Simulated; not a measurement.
Relaxation of trans-Ni(NCS)2(en)2 (C₆H₁₆N₆NiS₂) with UKS PBE-D4/def2-SVP.

```sh
$ dft run in.yaml --threads 2 --pin off --events-out ev --progress --plain --max-ram 32768MiB --backend cuda --devices 0, --max-vram 18GiB
```

```yaml
crystal:
  periodic: [false, false, false]
  atoms:
    - {symbol: C, position_ang: [-0.343290, -0.304140, 2.940390]}
    - {symbol: C, position_ang: [0.228580, 0.410090, -2.921870]}
    - {symbol: C, position_ang: [2.548670, 1.592560, -0.592960]}
    - {symbol: C, position_ang: [1.615150, 2.558770, 0.136960]}
    - {symbol: C, position_ang: [-2.540630, -1.639480, -0.150660]}
    - {symbol: C, position_ang: [-1.571770, -2.561660, 0.590100]}
    - {symbol: N, position_ang: [0.213830, 0.093430, 1.985340]}
    - {symbol: N, position_ang: [-0.071360, -0.229470, -1.982460]}
    - {symbol: N, position_ang: [2.249340, 0.231790, -0.152120]}
    - {symbol: N, position_ang: [0.231020, 2.184270, -0.151640]}
    - {symbol: N, position_ang: [-2.182410, -0.251020, 0.137830]}
    - {symbol: N, position_ang: [-0.209950, -2.247850, 0.162910]}
    - {symbol: Ni, position_ang: [0.036280, -0.034730, 0.001850]}
    - {symbol: S, position_ang: [-1.067050, -0.825010, 4.263810]}
    - {symbol: S, position_ang: [0.619730, 1.250680, -4.221030]}
    - {symbol: H, position_ang: [2.568220, 0.099030, 0.806060]}
    - {symbol: H, position_ang: [2.708130, -0.448850, -0.749810]}
    - {symbol: H, position_ang: [3.594380, 1.871900, -0.402120]}
    - {symbol: H, position_ang: [2.361850, 1.654970, -1.668200]}
    - {symbol: H, position_ang: [1.771880, 2.464270, 1.214590]}
    - {symbol: H, position_ang: [1.838840, 3.590600, -0.168010]}
    - {symbol: H, position_ang: [0.004620, 2.422230, -1.115770]}
    - {symbol: H, position_ang: [-0.406100, 2.682950, 0.462680]}
    - {symbol: H, position_ang: [-2.428090, -0.024620, 1.099920]}
    - {symbol: H, position_ang: [-2.682920, 0.380190, -0.481050]}
    - {symbol: H, position_ang: [-3.573080, -1.872730, 0.145000]}
    - {symbol: H, position_ang: [-2.434640, -1.797590, -1.227040]}
    - {symbol: H, position_ang: [-1.647000, -2.375280, 1.664670]}
    - {symbol: H, position_ang: [-1.837720, -3.610480, 0.397300]}
    - {symbol: H, position_ang: [-0.063550, -2.566430, -0.793440]}
    - {symbol: H, position_ang: [0.469030, -2.698400, 0.768760]}
basis:
  gaussian: {orbitals: def2-SVP}
magnetization: {spin_polarized: true, initial_magnetization: 2}
hamiltonian: {xc: pbe, dispersion: d4}
scf: {lower_state_search: "off"}
output: {orbitals: {seedname: orbitals}}
relax: {f_tol: 0.03, max_steps: 70}
```

Hardware: 2 threads of AMD EPYC 7R13 on a shared host and a share (18 GiB) of an NVIDIA H100 80GB HBM3. Wall time 80 s, peak host memory 1 GiB.

Positions (Å) and forces (eV/Å) at steps 1, 2, 3, 4, 5, 6, 7, 8, 9 of 16:

```xyz
31
step=1 energy=-78083.7515 eV
C    -0.343   -0.304    2.940   -0.759   -0.550    1.779
C     0.229    0.410   -2.922    0.395    0.861   -1.727
C     2.549    1.593   -0.593   -0.408    0.067    0.477
C     1.615    2.559    0.137    0.023   -0.458   -0.483
C    -2.541   -1.639   -0.151    0.456   -0.026    0.482
C    -1.572   -2.562    0.590   -0.077    0.411   -0.481
N     0.214    0.093    1.985    1.358    1.009   -2.685
N    -0.071   -0.229   -1.982   -0.761   -1.560    2.589
N     2.249    0.232   -0.152   -0.633    0.016    0.005
N     0.231    2.184   -0.152    0.059   -0.675    0.061
N    -2.182   -0.251    0.138    0.681   -0.053   -0.054
N    -0.210   -2.248    0.163   -0.019    0.627   -0.001
Ni    0.036   -0.035    0.002    0.036   -0.028    0.015
S    -1.067   -0.825    4.264   -0.666   -0.463    0.922
S     0.620    1.251   -4.221    0.356    0.761   -0.886
H     2.568    0.099    0.806    0.101   -0.193    0.428
H     2.708   -0.449   -0.750    0.190   -0.372   -0.263
H     3.594    1.872   -0.402    0.439    0.188   -0.003
H     2.362    1.655   -1.668   -0.023    0.042   -0.602
H     1.772    2.464    1.215    0.048    0.021    0.561
H     1.839    3.591   -0.168    0.167    0.438   -0.039
H     0.005    2.422   -1.116   -0.198    0.130   -0.482
H    -0.406    2.683    0.463   -0.352    0.180    0.268
H    -2.428   -0.025    1.100   -0.122    0.202    0.459
H    -2.683    0.380   -0.481   -0.186    0.353   -0.269
H    -3.573   -1.873    0.145   -0.436   -0.171    0.035
H    -2.435   -1.798   -1.227   -0.017   -0.047   -0.561
H    -1.647   -2.375    1.665   -0.038    0.015    0.606
H    -1.838   -3.610    0.397   -0.184   -0.441    0.002
H    -0.064   -2.566   -0.793    0.197   -0.097   -0.423
H     0.469   -2.698    0.769    0.371   -0.188    0.269
31
step=2 energy=-78084.0465 eV
C    -0.410   -0.324    2.953    0.359    0.239   -0.146
C     0.245    0.481   -2.930   -0.198   -0.408    0.129
C     2.494    1.515   -0.597   -0.108    0.078    0.141
C     1.541    2.484    0.106    0.056   -0.095   -0.148
C    -2.466   -1.567   -0.120    0.099   -0.061    0.148
C    -1.494   -2.508    0.594   -0.081    0.114   -0.143
N     0.187    0.082    1.989    0.041    0.055   -0.039
N    -0.068   -0.199   -1.987   -0.050   -0.056    0.012
N     2.213    0.144   -0.151   -0.365    0.043    0.082
N     0.153    2.129   -0.216    0.089   -0.352    0.132
N    -2.127   -0.173    0.197    0.361   -0.089   -0.101
N    -0.122   -2.212    0.163   -0.042    0.361   -0.091
Ni    0.042   -0.041    0.002   -0.021    0.027    0.006
S    -1.188   -0.855    4.258   -0.325   -0.203    0.312
S     0.655    1.378   -4.204    0.160    0.368   -0.284
H     2.526    0.002    0.816    0.055   -0.060    0.109
H     2.672   -0.543   -0.754    0.034   -0.090   -0.077
H     3.543    1.821   -0.401    0.116    0.067    0.000
H     2.328    1.568   -1.689    0.012   -0.005   -0.159
H     1.667    2.392    1.200   -0.020    0.006    0.151
H     1.794    3.525   -0.183    0.067    0.114   -0.010
H    -0.064    2.375   -1.190   -0.060    0.012   -0.140
H    -0.501    2.622    0.398   -0.072    0.064    0.069
H    -2.378    0.047    1.168   -0.009    0.065    0.130
H    -2.623    0.473   -0.423   -0.061    0.074   -0.072
H    -3.507   -1.828    0.162   -0.115   -0.068    0.010
H    -2.365   -1.696   -1.213   -0.005    0.019   -0.153
H    -1.558   -2.343    1.686    0.005   -0.014    0.161
H    -1.787   -3.560    0.397   -0.067   -0.117   -0.001
H     0.034   -2.525   -0.803    0.060   -0.057   -0.108
H     0.564   -2.663    0.774    0.089   -0.031    0.078
31
step=3 energy=-78084.0757 eV
C    -0.403   -0.256    2.966    0.311    0.179   -0.200
C     0.182    0.469   -2.945   -0.139   -0.334    0.166
C     2.484    1.484   -0.569    0.010    0.057   -0.016
C     1.528    2.459    0.118    0.051    0.032    0.018
C    -2.442   -1.554   -0.129   -0.032   -0.053   -0.014
C    -1.462   -2.499    0.566   -0.056   -0.011    0.018
N     0.216    0.115    1.996   -0.192   -0.118    0.472
N    -0.101   -0.232   -2.002    0.083    0.190   -0.449
N     2.178    0.116   -0.123    0.151   -0.023   -0.041
N     0.142    2.087   -0.204    0.018    0.145   -0.044
N    -2.083   -0.163    0.187   -0.147   -0.018    0.040
N    -0.094   -2.180    0.129    0.027   -0.151    0.040
Ni    0.045   -0.045   -0.001   -0.012    0.023    0.010
S    -1.230   -0.751    4.270   -0.092   -0.043   -0.047
S     0.562    1.413   -4.208    0.039    0.104    0.056
H     2.492   -0.041    0.846   -0.006    0.003   -0.021
H     2.623   -0.581   -0.732    0.010    0.031    0.008
H     3.537    1.789   -0.365   -0.023   -0.027    0.006
H     2.335    1.533   -1.670    0.004   -0.009    0.033
H     1.643    2.381    1.220   -0.008   -0.001   -0.038
H     1.786    3.502   -0.178   -0.028   -0.028    0.000
H    -0.080    2.322   -1.184    0.001    0.024    0.009
H    -0.519    2.581    0.408    0.023    0.000   -0.015
H    -2.320    0.064    1.165   -0.021   -0.002   -0.012
H    -2.580    0.492   -0.429    0.000   -0.023    0.014
H    -3.485   -1.819    0.162    0.028    0.028    0.000
H    -2.357   -1.672   -1.231    0.001    0.008    0.040
H    -1.518   -2.351    1.667    0.007   -0.003   -0.035
H    -1.756   -3.554    0.361    0.026    0.022   -0.005
H     0.073   -2.494   -0.838   -0.002    0.006    0.019
H     0.603   -2.616    0.745   -0.031   -0.009   -0.010
31
step=4 energy=-78084.1042 eV
C    -0.421   -0.248    2.968    0.201    0.105   -0.087
C     0.175    0.485   -2.946   -0.083   -0.216    0.066
C     2.497    1.489   -0.575    0.023    0.035   -0.042
C     1.541    2.465    0.108    0.023    0.013    0.037
C    -2.448   -1.567   -0.119   -0.013   -0.025   -0.036
C    -1.466   -2.512    0.572   -0.033   -0.023    0.044
N     0.219    0.113    2.011   -0.130   -0.076    0.273
N    -0.100   -0.236   -2.018    0.052    0.130   -0.265
N     2.188    0.119   -0.133    0.074   -0.030   -0.004
N     0.155    2.094   -0.216   -0.018    0.074   -0.024
N    -2.090   -0.176    0.197   -0.077    0.019    0.025
N    -0.096   -2.190    0.138    0.030   -0.074    0.004
Ni    0.047   -0.048   -0.002   -0.014    0.026    0.009
S    -1.290   -0.739    4.250   -0.034   -0.006   -0.116
S     0.551    1.473   -4.180    0.009    0.036    0.124
H     2.502   -0.043    0.835   -0.007    0.009   -0.033
H     2.635   -0.576   -0.746   -0.008    0.034    0.019
H     3.550    1.791   -0.367   -0.032   -0.025    0.005
H     2.352    1.539   -1.677   -0.001   -0.001    0.047
H     1.651    2.388    1.212    0.001    0.001   -0.045
H     1.799    3.508   -0.187   -0.021   -0.037   -0.001
H    -0.067    2.332   -1.196    0.012    0.009    0.019
H    -0.506    2.591    0.396    0.026   -0.009   -0.024
H    -2.328    0.052    1.175   -0.007   -0.012   -0.024
H    -2.589    0.478   -0.419    0.009   -0.026    0.024
H    -3.490   -1.832    0.174    0.037    0.022    0.001
H    -2.366   -1.683   -1.221   -0.001    0.000    0.046
H    -1.522   -2.368    1.675    0.000    0.001   -0.048
H    -1.756   -3.567    0.364    0.024    0.033   -0.005
H     0.074   -2.505   -0.828   -0.008    0.007    0.032
H     0.598   -2.627    0.756   -0.034    0.008   -0.021
31
step=5 energy=-78084.1196 eV
C    -0.460   -0.225    2.949   -0.018   -0.022    0.100
C     0.155    0.521   -2.923    0.014    0.020   -0.101
C     2.513    1.486   -0.590    0.030   -0.010   -0.027
C     1.557    2.463    0.088   -0.015    0.019    0.020
C    -2.446   -1.585   -0.098   -0.020    0.011   -0.022
C    -1.461   -2.528    0.588    0.013   -0.028    0.026
N     0.242    0.115    2.029   -0.107   -0.055    0.052
N    -0.103   -0.263   -2.042    0.046    0.143   -0.087
N     2.202    0.114   -0.152   -0.159   -0.034    0.020
N     0.170    2.097   -0.241   -0.040   -0.169    0.060
N    -2.091   -0.192    0.219    0.165    0.042   -0.043
N    -0.092   -2.204    0.152    0.029    0.158   -0.021
Ni    0.054   -0.055   -0.004   -0.016    0.033    0.009
S    -1.445   -0.704    4.161    0.164    0.102   -0.314
S     0.521    1.628   -4.069   -0.088   -0.216    0.334
H     2.520   -0.051    0.814   -0.007    0.011   -0.023
H     2.648   -0.576   -0.768   -0.015    0.012    0.015
H     3.565    1.782   -0.376   -0.024   -0.004    0.001
H     2.372    1.537   -1.692   -0.003    0.006    0.035
H     1.664    2.390    1.192    0.002    0.000   -0.025
H     1.814    3.505   -0.211    0.000   -0.017    0.000
H    -0.045    2.336   -1.223    0.024   -0.001   -0.007
H    -0.489    2.601    0.365    0.014   -0.012   -0.015
H    -2.329    0.033    1.198    0.002   -0.023   -0.002
H    -2.600    0.458   -0.393    0.012   -0.014    0.017
H    -3.486   -1.848    0.202    0.019    0.000   -0.001
H    -2.371   -1.699   -1.200    0.000   -0.002    0.026
H    -1.516   -2.386    1.690   -0.005    0.004   -0.032
H    -1.746   -3.584    0.375    0.004    0.024   -0.001
H     0.081   -2.524   -0.812   -0.011    0.007    0.023
H     0.601   -2.641    0.773   -0.011    0.015   -0.015
31
step=6 energy=-78084.1369 eV
C    -0.495   -0.194    2.914   -0.056   -0.039    0.113
C     0.122    0.547   -2.888    0.032    0.076   -0.123
C     2.516    1.471   -0.597    0.040   -0.013   -0.027
C     1.560    2.449    0.079   -0.026    0.010    0.020
C    -2.431   -1.587   -0.088   -0.011    0.021   -0.021
C    -1.444   -2.530    0.595    0.016   -0.039    0.025
N     0.267    0.111    2.027   -0.216   -0.081    0.262
N    -0.100   -0.291   -2.046    0.059    0.265   -0.285
N     2.199    0.099   -0.163   -0.082   -0.014    0.030
N     0.175    2.077   -0.252   -0.031   -0.092    0.101
N    -2.070   -0.196    0.229    0.089    0.036   -0.074
N    -0.075   -2.201    0.161    0.011    0.080   -0.032
Ni    0.064   -0.064   -0.006   -0.021    0.037    0.012
S    -1.578   -0.633    4.065    0.332    0.165   -0.443
S     0.447    1.746   -3.962   -0.133   -0.415    0.448
H     2.517   -0.069    0.802    0.003    0.007   -0.010
H     2.645   -0.590   -0.780   -0.012    0.002    0.008
H     3.569    1.762   -0.378   -0.013   -0.002   -0.001
H     2.377    1.526   -1.699   -0.001    0.009    0.024
H     1.666    2.377    1.182    0.007    0.003   -0.009
H     1.814    3.489   -0.224    0.006   -0.012   -0.003
H    -0.035    2.318   -1.235    0.012    0.010   -0.039
H    -0.486    2.583    0.351    0.006   -0.005   -0.005
H    -2.307    0.025    1.209   -0.007   -0.017    0.028
H    -2.581    0.456   -0.379    0.005   -0.006    0.008
H    -3.469   -1.847    0.218    0.014   -0.005    0.002
H    -2.360   -1.702   -1.190   -0.003   -0.006    0.010
H    -1.500   -2.390    1.696   -0.010    0.001   -0.022
H    -1.725   -3.586    0.379    0.002    0.013    0.000
H     0.098   -2.521   -0.803   -0.007   -0.003    0.009
H     0.618   -2.636    0.781   -0.002    0.012   -0.007
31
step=7 energy=-78084.1548 eV
C    -0.505   -0.141    2.886   -0.033   -0.022    0.052
C     0.072    0.542   -2.866    0.024    0.092   -0.078
C     2.521    1.462   -0.592    0.005   -0.011   -0.017
C     1.565    2.436    0.091   -0.003    0.030    0.025
C    -2.417   -1.590   -0.095   -0.033    0.003   -0.021
C    -1.432   -2.535    0.587    0.013   -0.007    0.016
N     0.303    0.108    2.022   -0.266   -0.079    0.407
N    -0.098   -0.327   -2.045    0.040    0.244   -0.348
N     2.206    0.088   -0.162    0.020   -0.005   -0.018
N     0.179    2.064   -0.235    0.014   -0.008    0.034
N    -2.055   -0.199    0.222    0.007   -0.007   -0.037
N    -0.062   -2.205    0.154    0.007   -0.026    0.014
Ni    0.076   -0.073   -0.007   -0.020    0.025    0.012
S    -1.663   -0.502    3.989    0.343    0.128   -0.403
S     0.324    1.794   -3.896   -0.086   -0.378    0.362
H     2.526   -0.082    0.802   -0.008    0.006   -0.003
H     2.650   -0.600   -0.781   -0.002    0.003    0.002
H     3.574    1.753   -0.375   -0.006    0.004    0.001
H     2.378    1.523   -1.692   -0.003   -0.005    0.011
H     1.679    2.365    1.193    0.001   -0.001   -0.006
H     1.818    3.477   -0.213    0.003   -0.003    0.000
H    -0.031    2.312   -1.218   -0.008    0.014   -0.035
H    -0.480    2.568    0.371    0.005   -0.010    0.002
H    -2.294    0.016    1.204   -0.017    0.001    0.038
H    -2.567    0.454   -0.383    0.006   -0.006    0.001
H    -3.455   -1.849    0.214    0.003   -0.002    0.001
H    -2.350   -1.707   -1.197    0.003   -0.002    0.006
H    -1.491   -2.395    1.688    0.002    0.005   -0.012
H    -1.712   -3.591    0.370   -0.003    0.006   -0.003
H     0.110   -2.525   -0.810   -0.005    0.009    0.001
H     0.631   -2.641    0.774   -0.002    0.002   -0.002
31
step=8 energy=-78084.1711 eV
C    -0.523   -0.098    2.852    0.008    0.003   -0.009
C     0.036    0.550   -2.835    0.000    0.044   -0.017
C     2.527    1.460   -0.600    0.018    0.007   -0.001
C     1.576    2.431    0.096   -0.014   -0.035   -0.005
C    -2.411   -1.600   -0.098    0.033    0.015    0.001
C    -1.426   -2.544    0.589   -0.006   -0.021    0.003
N     0.340    0.098    2.028   -0.281   -0.069    0.363
N    -0.093   -0.355   -2.047    0.024    0.155   -0.216
N     2.219    0.084   -0.173   -0.061   -0.004    0.005
N     0.190    2.054   -0.223   -0.013   -0.053    0.065
N    -2.044   -0.210    0.221    0.056    0.009   -0.064
N    -0.055   -2.218    0.159    0.004    0.061   -0.006
Ni    0.090   -0.085   -0.004   -0.026    0.023   -0.009
S    -1.764   -0.383    3.882    0.315    0.087   -0.305
S     0.230    1.855   -3.800   -0.040   -0.232    0.182
H     2.541   -0.087    0.790   -0.001    0.001   -0.002
H     2.661   -0.602   -0.796    0.001    0.008    0.003
H     3.581    1.754   -0.391    0.007   -0.014   -0.003
H     2.374    1.524   -1.698   -0.005    0.008    0.010
H     1.699    2.354    1.197    0.005   -0.001   -0.005
H     1.825    3.474   -0.205   -0.008   -0.005   -0.006
H    -0.030    2.312   -1.202   -0.004    0.013   -0.023
H    -0.467    2.548    0.394    0.001   -0.008    0.001
H    -2.290    0.004    1.202   -0.022    0.005    0.039
H    -2.551    0.444   -0.387    0.005    0.001   -0.002
H    -3.449   -1.858    0.210    0.004    0.006    0.005
H    -2.340   -1.718   -1.199    0.001   -0.004    0.002
H    -1.488   -2.399    1.689   -0.006    0.004   -0.010
H    -1.711   -3.598    0.374    0.013   -0.008    0.003
H     0.117   -2.534   -0.806   -0.002    0.003    0.001
H     0.637   -2.655    0.779   -0.008   -0.001   -0.002
31
step=9 energy=-78084.1818 eV
C    -0.520   -0.044    2.825   -0.022    0.009   -0.029
C    -0.008    0.539   -2.817   -0.010    0.035    0.035
C     2.527    1.452   -0.599   -0.048    0.001   -0.008
C     1.579    2.414    0.114    0.034    0.041    0.025
C    -2.393   -1.600   -0.112   -0.042   -0.029   -0.018
C    -1.416   -2.547    0.585    0.000    0.043    0.003
N     0.386    0.083    2.036   -0.256   -0.045    0.414
N    -0.085   -0.388   -2.049    0.013    0.073   -0.217
N     2.222    0.074   -0.179    0.051   -0.015   -0.030
N     0.188    2.039   -0.187    0.016    0.023   -0.047
N    -2.029   -0.210    0.204   -0.020   -0.030    0.006
N    -0.044   -2.221    0.161    0.019   -0.051    0.024
Ni    0.101   -0.095   -0.001   -0.023    0.005   -0.015
S    -1.829   -0.233    3.790    0.302    0.043   -0.234
S     0.111    1.876   -3.744   -0.005   -0.111    0.072
H     2.549   -0.102    0.782   -0.001    0.003    0.002
H     2.663   -0.607   -0.808    0.000   -0.003    0.001
H     3.583    1.744   -0.402   -0.013    0.009    0.005
H     2.359    1.526   -1.695    0.002   -0.007    0.005
H     1.717    2.329    1.213   -0.001    0.006   -0.009
H     1.820    3.460   -0.183   -0.002   -0.004    0.006
H    -0.047    2.312   -1.161   -0.006    0.000    0.016
H    -0.461    2.520    0.448    0.017   -0.013   -0.001
H    -2.292    0.008    1.183   -0.009    0.016    0.016
H    -2.527    0.442   -0.414    0.007   -0.009   -0.008
H    -3.433   -1.855    0.191    0.002    0.001   -0.005
H    -2.314   -1.725   -1.212   -0.004   -0.001    0.004
H    -1.486   -2.395    1.683    0.005    0.000   -0.003
H    -1.697   -3.603    0.373   -0.007    0.009   -0.004
H     0.131   -2.533   -0.805   -0.003    0.001   -0.002
H     0.645   -2.661    0.782    0.005   -0.001   -0.002
```
